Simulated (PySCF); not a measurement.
C$_{5}$H$_{5}$In, singlet, at a GFN2-xTB geometry (such geometries of metal compounds can be far from the true shape) (all electrons, no relativity); R2SCAN/3-21G (PySCF).

This input is right and runs as meant.

Input for PySCF:
```python
from pyscf import gto, scf, dft

mol = gto.Mole()
mol.atom = '''
    In    0.67888364    0.06652861   -0.69612071
    C    -0.46143151   -1.12339563    1.33101063
    C    -1.46846475   -0.97907176    0.36270627
    C    -1.74447993    0.39106146    0.22447001
    C    -0.90803345    1.09352650    1.10733967
    C    -0.11506591    0.15754054    1.79121939
    H    -0.10797184   -2.05865723    1.74028790
    H    -2.02090592   -1.78450338   -0.09907782
    H    -2.54521715    0.81816594   -0.36166782
    H    -0.95632523    2.15255020    1.31540836
    H     0.54997521    0.37457570    2.61448844
'''
mol.basis = '3-21g'
mol.verbose = 4
mol.build()

mf = dft.RKS(mol)
mf.xc = 'r2scan'
mf.kernel()
```

It converges to -5909.48878 Eh.

Edit:
```diff
 mf.xc = 'r2scan'
+mf.grids.level = 0
 mf.kernel()
```

**Question.** Predict the outcome of the edited job.

**Answer.** grids.level = 0 is too coarse. The run ends without an error, but with the wrong result: -5909.38143 Eh against -5909.48878 Eh for the correct input (67.4 kcal/mol). Signs: electrons on the grid 84.010 in place of 84.000.

Edit:
```diff
-    H     0.54997521    0.37457570    2.61448844
 '''
```

**Question.** What does the program do after this edit?

**Answer.** The line of atom 11 (H) was lost. The program stops before any SCF cycle: `RuntimeError: Electron number 83 and spin 0 are not consistent`.

Edit:
```diff
+H    -2.54521715    0.81816594   -0.36166782
```

**Question.** What does the program do after this edit?

**Answer.** The line of atom 9 was pasted twice. The program stops before any SCF cycle: `RuntimeError: Electron number 85 and spin 0 are not consistent`.

Edit:
```diff
-    H    -2.54521715    0.81816594   -0.36166782
+Hh    -2.54521715    0.81816594   -0.36166782
```

**Question.** What happens when this is run?

**Answer.** The element symbol of atom 9 was typed as Hh. The program stops before any SCF cycle: `RuntimeError: Unsupported atom symbol HH`.
